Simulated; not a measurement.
Neutral oganesson inside a hard spherical wall (all orbitals vanish at R), configuration held at [Rn] 5f14 6d10 7s2 7p6 and not refilled when levels cross. All-electron calculation, scalar-relativistic Kohn-Sham, PBEsol, spin-polarised, spherical densities, finite nucleus; Fermi nuclear charge, rms radius 6.14 fm (estimated from 0.836 A^(1/3) + 0.57 fm). Program: a radial shooting solver on a logarithmic mesh with Libxc functionals. Eigenvalues in eV for spin up, with the zero of energy where the potential of the charges vanishes at infinity; a dash marks a level that is unbound or too diffuse for the functional's potential to be trusted. A positive occupied level is held by the wall or, in an anion where self-interaction has pushed it up, behind a barrier. The pressure on the wall is -dE/dV.

R (bohr) = free: E (hartree) -54145.1780; kinetic (hartree) 75541.797; e(6p) -112.02; e(6d) -36.105; e(7s) -27.819; e(7p) -7.151; e(7d, empty) -; e(6f, empty) -; pressure (GPa) 0
R (bohr) = 20: E (hartree) -54145.1780; kinetic (hartree) 75541.797; e(6p) -112.02; e(6d) -36.105; e(7s) -27.819; e(7p) -7.151; e(7d, empty) -; e(6f, empty) -; pressure (GPa) < 0.0001
R (bohr) = 10: E (hartree) -54145.1778; kinetic (hartree) 75541.799; e(6p) -112.01; e(6d) -36.094; e(7s) -27.809; e(7p) -7.142; e(7d, empty) 1.799; e(6f, empty) 4.682; pressure (GPa) 0.00447
R (bohr) = 7: E (hartree) -54145.1682; kinetic (hartree) 75541.883; e(6p) -111.64; e(6d) -35.738; e(7s) -27.479; e(7p) -6.846; e(7d, empty) 3.684; e(6f, empty) 7.669; pressure (GPa) 0.660
R (bohr) = 6: E (hartree) -54145.1375; kinetic (hartree) 75542.101; e(6p) -110.91; e(6d) -35.030; e(7s) -26.840; e(7p) -6.233; e(7d, empty) 5.555; e(6f, empty) 9.468; pressure (GPa) 3.74
R (bohr) = 4: E (hartree) -54144.4166; kinetic (hartree) 75545.917; e(6p) -103.91; e(6d) -28.435; e(7s) -21.023; e(7p) 0.948; e(7d, empty) 20.379; e(6f, empty) 19.469; pressure (GPa) 173
R (bohr) = 2: E (hartree) -54111.1533; kinetic (hartree) 75681.943; e(6p) -35.005; e(6d) 41.888; e(7s) 71.693; e(7p) 140.70; e(7d, empty) 217.81; e(6f, empty) 118.57; pressure (GPa) 48500

Timing: 7 timed runs behind this needed 0.29 to 0.34 s of wall time each (median 0.29 s), on one thread (processor not recorded).
